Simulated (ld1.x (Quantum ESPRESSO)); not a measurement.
# How hard is this Fm TM semilocal potential?

* Element: Fm
* Generator: ld1.x (Quantum ESPRESSO) 7.5
* Type: norm-conserving Troullier–Martins (semilocal form)
* Functional: PBEsol
* Relativity: scalar-relativistic
* Frozen core: [Xe] 4f14 5d10 5f11
* Valence charge: 11
* Reference configuration: 6s2 6p6 6d1 7s2 7p0
* Partial waves: 6s (bound): rc 2.10 bohr; 6p (bound): rc 2.10 bohr; 6d (bound): rc 2.75 bohr
* Local potential: the d channel
* Core correction: Bessel-smoothed model core, default radius (core density twice the valence density)

Occupied shells without a wave of their own: 7s. They enter only through the test configuration that unscreens the potential, and ld1.x also counts them in the model core charge.

The pseudo-atom Hamiltonian at the reference potential is diagonalised in spherical Bessel functions j_l(qr) that vanish at 20 bohr, with q² up to the cutoff. All-electron valence levels (Ry): 6s -4.7325, 7s -0.3603, 6p -2.0751, 7p -0.0783, 6d -0.1194.

Question: How do the lowest levels (Ry) of each channel move with the cutoff, and are there ghosts?

Answer:

| cutoff (Ry) | s #1 | s #2 | s #3 | p #1 | p #2 | p #3 | d #1 | d #2 | Σ f·Δε (mRy) |
| --- | --- | --- | --- | --- | --- | --- | --- | --- | --- |
| 8 | -4.7404 | -0.5293 | -0.0196 | -2.0549 | -0.0780 | 0.0564 | -0.1197 | 0.0572 | 720.4 |
| 10 | -4.7422 | -0.5636 | -0.0242 | -2.1025 | -0.0840 | 0.0547 | -0.1352 | 0.0561 | 346.7 |
| 15 | -4.7720 | -0.5813 | -0.0272 | -2.1141 | -0.0871 | 0.0539 | -0.1442 | 0.0555 | 173.3 |
| 18 | -4.7927 | -0.5817 | -0.0273 | -2.1175 | -0.0871 | 0.0539 | -0.1449 | 0.0555 | 110.3 |
| 25 | -4.7997 | -0.5853 | -0.0276 | -2.1278 | -0.0875 | 0.0537 | -0.1449 | 0.0555 | 27.2 |
| 30 | -4.7998 | -0.5877 | -0.0279 | -2.1294 | -0.0877 | 0.0537 | -0.1449 | 0.0555 | 11.9 |
| 35 | -4.8008 | -0.5885 | -0.0280 | -2.1296 | -0.0877 | 0.0537 | -0.1449 | 0.0555 | 7.8 |
| 45 | -4.8023 | -0.5886 | -0.0280 | -2.1298 | -0.0877 | 0.0537 | -0.1449 | 0.0555 | 2.8 |
| 50 | -4.8025 | -0.5888 | -0.0281 | -2.1300 | -0.0877 | 0.0537 | -0.1449 | 0.0555 | 1.2 |
| 60 | -4.8025 | -0.5890 | -0.0281 | -2.1301 | -0.0877 | 0.0537 | -0.1449 | 0.0555 | 0.2 |
| 70 | -4.8026 | -0.5890 | -0.0281 | -2.1301 | -0.0877 | 0.0537 | -0.1449 | 0.0555 | 0.1 |
| 400 | -4.8026 | -0.5890 | -0.0281 | -2.1301 | -0.0877 | 0.0537 | -0.1449 | 0.0555 | 0.0 |

Result: no extra level below or beside the all-electron valence levels (s, p, d tested); the semilocal form is local in each channel, so this says nothing of the separable form that plane-wave codes build from it; 10 mRy is reached at 35 Ry and 1 mRy at 55 Ry.

The potential misses its own reference levels by up to 3.1 eV, so it is not fit for use. ld1.x takes every shell without a wave as core, so the model core holds the 7s electrons as well and exchange and correlation see them twice. This cancels in the reference configuration, but the file is broken for other ones, and its errors say nothing about a proper core correction. No test is counted, since the test run did not reproduce the reference configuration.

Run time: the calculation behind this took 3.5 s of wall time on one thread (processor not recorded).
